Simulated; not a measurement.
Problem. The mean radii <r> (bohr) of the occupied orbitals of an atom or ion are listed with their occupations. All-electron calculation, scalar-relativistic Kohn-Sham, PBE, spin-polarised, spherical densities, point nucleus. Program: a radial shooting solver on a logarithmic mesh with Libxc functionals.

| orbital | occ. | <r> |
|---|---|---|
| 1s up | 1 | 0.01277 |
| 1s down | 1 | 0.01277 |
| 2s up | 1 | 0.05363 |
| 2s down | 1 | 0.05363 |
| 2p up | 3 | 0.05065 |
| 2p down | 3 | 0.05065 |
| 3s up | 1 | 0.1385 |
| 3s down | 1 | 0.1385 |
| 3p up | 3 | 0.1439 |
| 3p down | 3 | 0.1439 |
| 3d up | 5 | 0.1312 |
| 3d down | 5 | 0.1312 |
| 4s up | 1 | 0.2986 |
| 4s down | 1 | 0.2986 |
| 4p up | 3 | 0.3237 |
| 4p down | 3 | 0.3238 |
| 4d up | 5 | 0.3351 |
| 4d down | 5 | 0.3351 |
| 4f up | 7 | 0.3275 |
| 4f down | 7 | 0.3275 |
| 5s up | 1 | 0.6137 |
| 5s down | 1 | 0.6123 |
| 5p up | 3 | 0.6938 |
| 5p down | 3 | 0.6919 |
| 5d up | 5 | 0.8076 |
| 5d down | 5 | 0.8052 |
| 6s up | 1 | 1.352 |
| 6s down | 1 | 1.363 |
| 6p up | 3 | 1.701 |
| 6p down | 3 | 1.727 |
| 5f up | 7 | 1.271 |
| 7s up | 1 | 3.619 |
| 5f down | 1 | 1.326 |

Name the element and its charge. Open shells, if any, are filled with parallel spins first.

Solution. Z = 96, curium, charge +1: Cm+ in [Rn] 5f8 7s1. The 1s radius gives Z: for a bare nucleus <r> = (2 gamma + 1)/(2Z) with gamma = sqrt(1 - (Z/c)^2), 0.01264 bohr for Z = 96, and screening makes it slightly larger (0.01277 here). The occupations add up to 95, and the charge is Z minus that.

Timing: the run behind this needed 0.43 s of wall time on one thread (processor not recorded).
